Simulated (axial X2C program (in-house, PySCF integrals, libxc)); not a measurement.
Working with the constants of RfH

A bond curve at the PBE0 level, 2c, was computed with an axial X2C code built on PySCF integrals (basis Rf dyall-cv3z [15s16p12d9f4g], H dyall-v3z [6s2p1d] (cores contracted in-house)) for the state Ω = 3/2 (⟨Sz⟩ = -0.38, ⟨Lz⟩ = 1.88 at PBE0). Its fit gives Re = 1.8774 Å, ωe = 1611.3 cm⁻¹, ωexe = 23.4 cm⁻¹ and αe = 1.134e-01 cm⁻¹; the masses are 267.0000 and 1.0078 u. Two-component means X2C with spin–orbit coupling and atomic mean-field Coulomb and Gaunt terms.

Q: Find the reduced mass, Be and the force constant.

A: From the PBE0 values: μ = 1.0040 u. Be = 16.8576/(μ Re²) = 4.764 cm⁻¹. k = 5.8918×10⁻⁷ μ ωe² = 1.54 mdyn/Å.

Q: Estimate the centrifugal constant by the Kratzer relation.

A: D = 4Be³/ωe² = 1.67e-04 cm⁻¹.

Q: The dipole moment p changes by 2.58 D/Å at Re. What harmonic infrared intensity follows?

A: I = 42.256 × (dp/dR)²/μ = 280 km/mol.

Q: Estimate De from a Morse curve and compare with the computed well depth of 2.782 eV to Rf + H.

A: De(Morse) = ωe²/(4ωexe) = 3.439 eV against 2.782 eV computed, a ratio of 1.24. The extrapolation overshoots: the well softens faster than a Morse curve, or the lowest atomic limit lies below the one to which the curve heads.

Q: A Morse curve ties αe to the other constants (Pekeris). How well does that hold?

A: αe(Morse) = 6Be²/ωe × (√(ωexe/Be) − 1) = 1.028e-01 cm⁻¹; the PBE0 curve gives 1.134e-01 cm⁻¹, a ratio of 0.91.

The state is one determinant whose occupation by symmetry is held fixed; it was picked as the lowest of a PBE0 search that is not exhaustive. De is counted from the lowest determinant-based energies of the atoms at the same level, without counterpoise correction. Density functionals use the spin component along the axis (collinear). Other states lie close and PBE0, whose exact exchange favours high spin, may order them wrongly; the determinant shown need not be the ground state. The nearest other 2c determinant of the search, Ω = 1/2, lies 0.22 eV up at the distance of the search. The functionals have no current-density term, which raises determinants with orbital currents, atoms included.

Run time: the run behind this (2 atoms in its input) needed 13 s of wall time on one thread of AMD EPYC 9B45 (Zen 5). The host was shared, so the time is rough.
